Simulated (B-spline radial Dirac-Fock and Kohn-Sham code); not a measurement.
# Auger decay of the 4f5/2 hole in Hs⁺

System: hassium as Hs⁺ in the configuration [Rn] 5f14 6d5 7s2 (predicted ground configuration).

Input file task.json (cfg lists n, l and occupation; rrms is the nuclear radius in fm):

```json
{"items": [{
  "Z": 108,
  "q": 1,
  "cfg": [[1, 0, 2], [2, 0, 2], [2, 1, 6], [3, 0, 2], [3, 1, 6], [3, 2, 10], [4, 0, 2], [4, 1, 6], [4, 2, 10], [4, 3, 14], [5, 0, 2], [5, 1, 6], [5, 2, 10], [5, 3, 14], [6, 0, 2], [6, 1, 6], [6, 2, 5], [7, 0, 2]],
  "A": 269,
  "rrms": 5.9666,
  "do": ["binding", "quiet", "decay"],
  "holes": ["K", "L1", "L2", "L3", "M1", "M2", "M3", "M4", "M5", "N1", "N2", "N3", "N4", "N5", "N6", "N7"]
}]}
```

Run with: `python xray_run.py task.json out`

Level of theory: independent-particle radiative and Coulomb Auger rates from relativistic LDA hole-state orbitals, with Dirac-Fock energies; a radial B-spline solver. Kinetic energies are configuration averages from the vacuum level; the two-hole energies are estimated from single-hole states.

| transition | kinetic energy (eV) | width (meV) | share (%) |
| --- | --- | --- | --- |
| N6-O2O5 | 42.89 | 46.9 | 3.6 |
| N6-O1O6 | 119.2 | 100 | 7.7 |
| N6-O1O7 | 123.9 | 26.4 | 2.0 |
| N6-O3O4 | 182.1 | 36.3 | 2.8 |
| N6-O3O5 | 207.9 | 22.4 | 1.7 |
| N6-O2O6 | 222.9 | 92.0 | 7.0 |
| N6-O2O7 | 226.7 | 18.4 | 1.4 |
| N6-O4O5 | 357.4 | 12.1 | 0.9 |
| N6-O3O6 | 384.8 | 135 | 10.3 |
| N6-O4O6 | 538.2 | 121 | 9.3 |
| N6-O5O6 | 560.2 | 184 | 14.1 |
| N6-O6P1 | 676.0 | 18.0 | 1.4 |
| N6-O6P2 | 713.7 | 17.4 | 1.3 |
| N6-O6O6 | 739.1 | 129 | 9.9 |
| N6-O6O7 | 743.1 | 212 | 16.2 |
| N6-O6P3 | 746.5 | 22.4 | 1.7 |

The listed channels hold 91 % of the non-radiative rate. Summed by principal shells, of 1.31 eV in all: NOO 90.2 %, NOP 9.3 %, NOQ 0.3 %.

Values without a named source are computed, but for edge energies of neutral atoms, which are taken from tables.
